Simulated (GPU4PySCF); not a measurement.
C26H14S2. Atoms are numbered in the order given.

```xyz
42

C      0.1295     7.9281     0.0000
C      1.4889     7.5052     0.0000
C      1.7951     6.1686     0.0000
C      0.7640     5.1794     0.0000
C      1.0628     3.7917     0.0000
C      0.0488     2.8575     0.0000
C     -1.3139     3.2975     0.0000
C     -1.6382     4.6337     0.0000
C     -0.6000     5.6044     0.0000
C     -0.8843     7.0043     0.0000
S     -2.4523     1.9564     0.0000
C     -1.1369     0.7866     0.0000
C     -1.2898    -0.5974     0.0000
C     -0.1411    -1.3937     0.0000
C      1.1369    -0.7866     0.0000
C      1.2898     0.5974     0.0000
C      0.1411     1.3937     0.0000
S      2.4523    -1.9564     0.0000
C      1.3139    -3.2975     0.0000
C      1.6382    -4.6337     0.0000
C      0.6000    -5.6044     0.0000
C      0.8843    -7.0043     0.0000
C     -0.1295    -7.9281     0.0000
C     -1.4889    -7.5052     0.0000
C     -1.7951    -6.1686     0.0000
C     -0.7640    -5.1794     0.0000
C     -1.0628    -3.7917     0.0000
C     -0.0488    -2.8575     0.0000
H     -0.1031     8.9967     0.0000
H      2.2874     8.2521     0.0000
H      2.8379     5.8377     0.0000
H      2.1098     3.4750     0.0000
H     -2.6813     4.9611     0.0000
H     -1.9297     7.3269     0.0000
H     -2.2840    -1.0510     0.0000
H      2.2840     1.0510     0.0000
H      2.6813    -4.9611     0.0000
H      1.9297    -7.3269     0.0000
H      0.1031    -8.9967     0.0000
H     -2.2874    -8.2521     0.0000
H     -2.8379    -5.8377     0.0000
H     -2.1098    -3.4750     0.0000
```

Coordinates come from a ωB97X-D3(BJ)/def2-SVP optimisation.

The numbers are results of PBE/def2-SVP (GPU4PySCF), not measurements.

ESP charges are fitted to the potential on shells at 1.4 to 2.0 van der Waals radii. Atomic charges (e):

```tsv
atom	IAO	RESP (one stage)	Löwdin	Mulliken	ESP fit	meta-Löwdin
C1	-0.14	…	-0.03	0.02	-0.11	-0.11
C2	-0.15	…	-0.03	0.02	-0.11	-0.11
C3	-0.14	-0.13	-0.02	-0.02	-0.21	-0.10
C4	0.00	0.05	-0.02	0.08	0.17	0.00
C5	-0.14	-0.11	-0.01	-0.10	-0.23	-0.11
C6	-0.01	0.00	-0.04	0.11	0.05	-0.01
C7	-0.11	…	-0.15	-0.04	0.02	-0.07
C8	-0.16	…	-0.04	-0.06	-0.21	-0.12
C9	0.01	0.01	-0.01	0.07	0.04	0.01
C10	-0.14	…	-0.02	-0.02	-0.16	-0.11
S11	0.25	…	0.38	0.12	-0.07	0.18
C12	-0.11	0.02	-0.15	-0.07	0.03	-0.08
C13	-0.15	…	-0.03	-0.06	-0.21	-0.12
C14	-0.01	…	-0.04	0.10	0.05	-0.01
C15	-0.11	0.01	-0.15	-0.07	0.00	-0.08
C16	-0.15	…	-0.03	-0.06	-0.18	-0.12
C17	-0.01	…	-0.04	0.10	0.01	-0.01
S18	0.25	…	0.38	0.12	-0.07	0.18
C19	-0.11	…	-0.15	-0.04	0.06	-0.07
C20	-0.16	…	-0.04	-0.06	-0.21	-0.12
C21	0.01	-0.01	-0.01	0.07	-0.02	0.01
C22	-0.14	…	-0.02	-0.02	-0.12	-0.11
C23	-0.14	…	-0.03	0.02	-0.12	-0.11
C24	-0.15	…	-0.03	0.02	-0.11	-0.11
C25	-0.14	-0.13	-0.02	-0.02	-0.23	-0.10
C26	0.00	0.05	-0.02	0.08	0.21	0.00
C27	-0.14	-0.11	-0.01	-0.10	-0.22	-0.11
C28	-0.01	-0.01	-0.04	0.11	0.01	-0.01
H29	0.15	0.12	0.03	-0.01	0.12	0.11
H30	0.15	…	0.03	-0.01	0.12	0.11
H31	0.14	…	0.03	-0.02	0.13	0.10
H32	0.14	0.09	0.03	-0.03	0.12	0.11
H33	0.15	0.16	0.03	-0.03	0.18	0.11
H34	0.14	0.10	0.03	-0.02	0.11	0.10
H35	0.15	0.17	0.03	-0.03	0.19	0.11
H36	0.15	0.17	0.03	-0.03	0.19	0.11
H37	0.15	0.16	0.03	-0.03	0.18	0.11
H38	0.14	0.10	0.03	-0.02	0.11	0.10
H39	0.15	0.11	0.03	-0.01	0.12	0.11
H40	0.15	…	0.03	-0.01	0.12	0.11
H41	0.14	…	0.03	-0.02	0.14	0.10
H42	0.14	0.09	0.03	-0.03	0.11	0.11
```

Task: What belongs in the gaps? (An estimate is asked for; the answer gives what the named calculation found.)

Result: 
- C1, RESP (one stage): -0.10
- C2, RESP (one stage): -0.14
- C7, RESP (one stage): 0.00
- C8, RESP (one stage): -0.14
- C10, RESP (one stage): -0.13
- S11, RESP (one stage): -0.06
- C13, RESP (one stage): -0.15
- C14, RESP (one stage): 0.00
- C16, RESP (one stage): -0.15
- C17, RESP (one stage): 0.00
- S18, RESP (one stage): -0.06
- C19, RESP (one stage): 0.02
- C20, RESP (one stage): -0.14
- C22, RESP (one stage): -0.12
- C23, RESP (one stage): -0.10
- C24, RESP (one stage): -0.15
- H30, RESP (one stage): 0.12
- H31, RESP (one stage): 0.11
- H40, RESP (one stage): 0.12
- H41, RESP (one stage): 0.11

Task: Give the Mayer and Wiberg (Löwdin basis) orders of the bonds. (An estimate is asked for; the answer gives what the named calculation found.)

Result: 
```json
[
 {"bond": "C1–C2", "Mayer": "1.24", "Wiberg": "1.33"},
 {"bond": "C2–C3", "Mayer": "1.49", "Wiberg": "1.60"},
 {"bond": "C3–C4", "Mayer": "1.22", "Wiberg": "1.28"},
 {"bond": "C4–C5", "Mayer": "1.24", "Wiberg": "1.32"},
 {"bond": "C5–C6", "Mayer": "1.40", "Wiberg": "1.47"},
 {"bond": "C6–C7", "Mayer": "1.22", "Wiberg": "1.22"},
 {"bond": "C7–C8", "Mayer": "1.42", "Wiberg": "1.52"},
 {"bond": "C4–C9", "Mayer": "1.23", "Wiberg": "1.23"},
 {"bond": "C8–C9", "Mayer": "1.25", "Wiberg": "1.31"},
 {"bond": "C1–C10", "Mayer": "1.49", "Wiberg": "1.59"},
 {"bond": "C9–C10", "Mayer": "1.24", "Wiberg": "1.28"},
 {"bond": "C7–S11", "Mayer": "1.03", "Wiberg": "1.20"},
 {"bond": "S11–C12", "Mayer": "1.03", "Wiberg": "1.20"},
 {"bond": "C12–C13", "Mayer": "1.35", "Wiberg": "1.45"},
 {"bond": "C13–C14", "Mayer": "1.36", "Wiberg": "1.39"},
 {"bond": "C14–C15", "Mayer": "1.30", "Wiberg": "1.29"},
 {"bond": "C15–C16", "Mayer": "1.35", "Wiberg": "1.45"},
 {"bond": "C6–C17", "Mayer": "1.07", "Wiberg": "1.11"},
 {"bond": "C12–C17", "Mayer": "1.30", "Wiberg": "1.29"},
 {"bond": "C16–C17", "Mayer": "1.36", "Wiberg": "1.39"},
 {"bond": "C15–S18", "Mayer": "1.03", "Wiberg": "1.20"},
 {"bond": "S18–C19", "Mayer": "1.03", "Wiberg": "1.20"},
 {"bond": "C19–C20", "Mayer": "1.42", "Wiberg": "1.52"},
 {"bond": "C20–C21", "Mayer": "1.25", "Wiberg": "1.31"},
 {"bond": "C21–C22", "Mayer": "1.24", "Wiberg": "1.28"},
 {"bond": "C22–C23", "Mayer": "1.49", "Wiberg": "1.59"},
 {"bond": "C23–C24", "Mayer": "1.24", "Wiberg": "1.33"},
 {"bond": "C24–C25", "Mayer": "1.49", "Wiberg": "1.60"},
 {"bond": "C21–C26", "Mayer": "1.23", "Wiberg": "1.23"},
 {"bond": "C25–C26", "Mayer": "1.22", "Wiberg": "1.28"},
 {"bond": "C26–C27", "Mayer": "1.24", "Wiberg": "1.32"},
 {"bond": "C14–C28", "Mayer": "1.07", "Wiberg": "1.11"},
 {"bond": "C19–C28", "Mayer": "1.22", "Wiberg": "1.22"},
 {"bond": "C27–C28", "Mayer": "1.40", "Wiberg": "1.47"},
 {"bond": "C1–H29", "Mayer": "0.97", "Wiberg": "0.93"},
 {"bond": "C2–H30", "Mayer": "0.97", "Wiberg": "0.93"},
 {"bond": "C3–H31", "Mayer": "0.98", "Wiberg": "0.93"},
 {"bond": "C5–H32", "Mayer": "0.98", "Wiberg": "0.92"},
 {"bond": "C8–H33", "Mayer": "0.98", "Wiberg": "0.92"},
 {"bond": "C10–H34", "Mayer": "0.98", "Wiberg": "0.93"},
 {"bond": "C13–H35", "Mayer": "0.98", "Wiberg": "0.92"},
 {"bond": "C16–H36", "Mayer": "0.98", "Wiberg": "0.92"},
 {"bond": "C20–H37", "Mayer": "0.98", "Wiberg": "0.92"},
 {"bond": "C22–H38", "Mayer": "0.98", "Wiberg": "0.93"},
 {"bond": "C23–H39", "Mayer": "0.97", "Wiberg": "0.93"},
 {"bond": "C24–H40", "Mayer": "0.97", "Wiberg": "0.93"},
 {"bond": "C25–H41", "Mayer": "0.98", "Wiberg": "0.93"},
 {"bond": "C27–H42", "Mayer": "0.98", "Wiberg": "0.92"}
]
```
